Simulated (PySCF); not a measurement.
Someone meant to run PBE/6-31G** in PySCF on Cl₃Si (SMILES Cl[Si](Cl)Cl), doublet, geometry from GFN2-xTB.

Here is a job for PySCF.
```python
from pyscf import gto, scf, dft

mol = gto.Mole()
mol.atom = '''
Cl
Si 1 2.025287
Cl 2 2.025287 1 109.639204
Cl 2 2.025287 1 109.639204 3 -120.413838
'''
mol.basis = '6-31g**'
mol.spin = 1
mol.verbose = 4
mol.build()

mf = dft.UKS(mol)
mf.xc = 'pbe'
mf.max_cycle = 2
mf.kernel()
```

Output, abridged:

```
number of shells = 32
number of NR pGTOs = 204
number of NR cGTOs = 72
basis = 6-31g**
ecp = {}

******** <class 'pyscf.dft.uks.UKS'> ********
method = UKS
initial guess = minao
damping factor = 0
level_shift factor = 0
DIIS = <class 'pyscf.scf.diis.CDIIS'>
diis_start_cycle = 1
diis_space = 8
diis_damp = 0
SCF conv_tol = 1e-09
SCF conv_tol_grad = None
SCF max_cycles = 2
direct_scf = True
direct_scf_tol = 1e-13
number electrons alpha = 33  beta = 32
XC library pyscf.dft.libxc version 7.1.2
    S. Lehtola, C. Steigemann, M. J. T. Oliveira, and M. A. L. Marques,  SoftwareX 7, 1–5 (2018)
XC functionals = pbe
    J. P. Perdew, K. Burke, and M. Ernzerhof,  Phys. Rev. Lett. 77, 3865 (1996)
    J. P. Perdew, K. Burke, and M. Ernzerhof,  Phys. Rev. Lett. 78, 1396 (1997)
    J. P. Perdew, K. Burke, and M. Ernzerhof,  Phys. Rev. Lett. 77, 3865 (1996)
    J. P. Perdew, K. Burke, and M. Ernzerhof,  Phys. Rev. Lett. 78, 1396 (1997)
radial grids:
    Treutler-Ahlrichs [JCP 102, 346 (1995); DOI:10.1063/1.469408] (M4) radial grids

becke partition: Becke, JCP 88, 2547 (1988); DOI:10.1063/1.454033
pruning grids: <function nwchem_prune>
grids dens level: 3
symmetrized grids: False
atomic radii adjust function: <function treutler_atomic_radii_adjust>
small_rho_cutoff = 0
Set gradient conv threshold to 3.16228e-05
tot grids = 75824
init E= -1669.84228020597

cycle= 1 E= -1669.34843811144  delta_E= 0.494  |g|= 0.274  |ddm|= 1.82
cycle= 2 E= -1669.24576314928  delta_E= 0.103  |g|= 0.49  |ddm|= 1.05
SCF not converged.
SCF energy = -1669.24576314928 after 2 cycles  <S^2> = 0.75283726  2S+1 = 2.0028353
```

Why isn't this the intended calculation, and what should change?

max_cycle is too small for the SCF. The run doesn't converge: `SCF not converged.`. Mend: leave the default of 50.
```diff
 mf.xc = 'pbe'
-mf.max_cycle = 2
 mf.kernel()
```
The mended run converges to -1669.39853 Eh.
